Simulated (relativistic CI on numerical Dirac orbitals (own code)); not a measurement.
Computed by Dirac-Coulomb-Breit CI, separate exchange-only KLI orbitals for each configuration, model QED, unscaled Slater integrals (own radial code, finite nucleus).

The strongest absorption lines from the ground level of an ion, among the configurations computed and to levels below about 21300 eV (vacuum wavelength in Å, gf): 0.5858 (0.23), 0.6913 (0.48), 0.7219 (0.21), 0.7405 (0.95), 0.7637 (0.29), 0.9084 (2.3), 0.9256 (0.13), 1.0277 (0.19).

Task: Which ion is it?
A. Lr⁹³⁺
B. Ac⁸¹⁺
C. Ac⁷⁹⁺
D. Re⁶⁵⁺

Result: C. Ac⁷⁹⁺ has 10 electrons and the ground level 2s²2p⁶ ¹S0; the strongest line goes to 2s²2p⁵3d ¹P°1. The pattern of lines fixes the number of electrons, and along that sequence the line energies rise steadily with the charge (about as its square where n changes within one kind of shell, about linearly where n is kept but much faster in heavy ions where fine structure, which grows about as Z⁴, sets the gap, and irregularly where shells cross), which fixes Z. Configurations outside the model, such as inner-shell arrays, can give stronger lines. At this charge energies of transitions that change n are usually good to better than 1 %, and those within a shell (Δn = 0) to a few per cent.

LS names give the leading component of a level, which can be under half, so a name can repeat, a term be missing and a line seem to break the LS rules.

Timing: the calculation behind this took 1.1 s on one thread (processor not recorded).
